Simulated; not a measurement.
## A barrier at the coupled-cluster level

Start structure (CH$_{5}$Cl$_{2}$Ga, closed shell), relaxed at PBE0-D4/def2-TZVP:

```
atom    x (Å)    y (Å)    z (Å)
 Ga1   0.5265  -0.7442   0.1212
  C2   0.6644   1.1212  -0.4062
 Cl3   0.2323  -2.3327  -1.2841
 Cl4   0.7897  -1.4081   2.1394
  H5  -2.1052  -0.4035   0.8264
  H6  -2.2109  -0.6546   0.1281
  H7   1.7045   1.3488  -0.6489
  H8   0.0515   1.3064  -1.2884
  H9   0.3471   1.7667   0.4127
```

The step: CH₃Cl₂Ga ([CH3][Ga]([Cl])[Cl]) + H₂ → GaHCl₂ ([Cl][GaH][Cl]) + CH₄; bonds formed: Ga1–H6, C2–H5; bonds broken: Ga1–C2, H5–H6. Basis: def2-TZVPP and def2-QZVPP; cores frozen in the correlated methods. Filled d shells of the heavier atoms are correlated. The def2 sets are not built for correlating such inner shells, so the correlated values are less sure here. Extrapolation: Hartree–Fock as exp(−7.88 √X), correlation as X^−2.97. Energies below are by CCSD(T) at an estimated basis limit (MP2 extrapolated from triple and quadruple zeta, plus CCSD(T) − MP2 in triple zeta).

(1) What are the electronic barrier and the energy of the step, from the start structure to the end structure? (To be estimated.)

T1 diagnostic: at most 0.011.

Results:

(1) By the calculation: Barrier 45.54 kcal/mol; step energy -5.76 kcal/mol (downhill); reverse barrier, their difference, 51.30 kcal/mol. Barrier and step energy count from the start structure, the reverse barrier from the end structure.

The saddle point: One imaginary mode of 1580i cm⁻¹.
```
  pair  start (Å)  saddle (Å)  end (Å)
Ga1–H6       2.74        1.74     1.54
 C2–H5       3.39        1.50     1.09
Ga1–C2       1.94        2.14     3.14
 H5–H6       0.75        1.11     2.95
```

Zero-point energy (harmonic, PBE0-D4): ZPE is 31.70 kcal/mol at the start and 32.61 kcal/mol at the saddle, so the barrier goes from 45.54 to 46.45 kcal/mol.

Labels in which every atom is bracketed show which atoms are joined, not bond orders.

For scale, one of the runs: CCSD(T)/def2-TZVPP, 233 basis functions, launched by `dft run in.yaml --threads 8 --pin off --events-out ev --progress --plain --max-ram 19148MiB`. Time: 40 s of wall clock on 8 CPU threads of an Intel Xeon Platinum 8488C; the host was shared. Peak host memory: 3.9 GiB.
